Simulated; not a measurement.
`O[SiH2]C[SiH](O)F` + `CB(C)N` → `CB(N)[SiH2]O` + `CC[SiH](O)F`  (redistribution)

Isolated molecules relaxed with PBE0-D4/def2-TZVP; ΔE leaves out vibrations. CCSD(T)/CBS adds triple-zeta CCSD(T) − MP2 to the extrapolated MP2 energy (def2 sets, frozen cores). DFT in def2-TZVPP. Each species was taken in one conformer, which may not be the lowest.

(1) Is it downhill or uphill in electronic energy at CCSD(T)/CBS, and by how much? (An estimate is asked.)

(2) What do these levels give: ωB97X-V, ωB97M-V, B2PLYP, r2SCAN, CCSD/def2-TZVPP, MP2/CBS(def2)? (Best estimate.)

Largest T1 diagnostic among the species: 0.012.

Answers

(1) The calculation gave: Uphill: ΔE = +108.8 kJ/mol.

(2) The program gave: ωB97X-V 105.6, ωB97M-V 113.5, B2PLYP 106.6, r2SCAN 110.3, CCSD/def2-TZVPP 107.5, MP2/CBS(def2) 115.7 kJ/mol.

From PBE to PBE0 (25 % exact exchange), in def2-TZVPP and without D4, ΔE moves by +5.9 kJ/mol. The D4 term adds +4.6 kJ/mol with B3LYP and +2.3 kJ/mol with PBE0; it sums over pairs of atoms, weighted by their polarisabilities, and B3LYP, whose exchange is more repulsive, gets the larger term.

B3LYP here is the variant with VWN-RPA as its local correlation; programs differ in this.

Wall times of runs on species here: PBE0-D4/def2-TZVP vibrational analysis (2 runs), 2.9 to 3.2 min each. They ran on 2 to 4 threads of Arm Neoverse V1 (where recorded). Some shared hosts; development build.
